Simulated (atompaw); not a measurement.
## Mn (Z = 25): PAW (atompaw) pseudisation with LDA (PW92), scalar-relativistic reference atom.

```json
{"Element": "manganese", "Generator": "atompaw 4.2.0.5", "Type": "PAW", "Functional": "LDA (PW92)", "Relativity": "scalar-relativistic", "Frozen core": "[Ne] 3s2", "Valence charge": "13", "Reference configuration": "3p6 3d5 4s1.75 4p0.25", "Partial waves": "4s (bound): rc 2.70 bohr; 4s channel at 3.4 Ry: rc 2.70 bohr; 3p (bound): rc 1.25 bohr; 4p (bound): rc 1.70 bohr; 3d (bound): rc 1.10 bohr; 3d channel at -0.05 Ry: rc 1.10 bohr", "Local potential": "bessel scheme, radius 2.40 bohr", "Core correction": "smooth core density matched at 1.90 bohr", "Augmentation charge": "besselshape compensation charge, radius 2.20 bohr; PAW radius 2.70 bohr; waves and projectors: custom rrkj gramschmidtortho"}
```

Task: Does the generator finish with these settings?

Result: Yes, a potential is produced.

Task: Estimate the cutoffs (Ry, on a coarse ladder) from which the occupation-weighted sum of valence levels, in a spherical-Bessel basis at the reference potential, stays within 10 and 1 mRy of its value at 400 Ry.

Result: 90 Ry and 160 Ry.

Task: Does the potential have ghost states?

Result: No extra level below or beside the all-electron valence levels (s, p, d, f tested).

Task: Is the overlap operator S = 1 + Σ q|β⟩⟨β| positive definite (Bessel basis up to 400 Ry)?

Result: Yes: its lowest eigenvalue is 0.08 (p channel).

Task: Which valence shell sets the plane-wave cutoff?

Result: 3d: its level needs 100 Ry to come within 1 mRy, against 55 Ry for 3p.

Run time: the atompaw run behind this needed 5.6 s of wall time on one thread (processor not recorded).
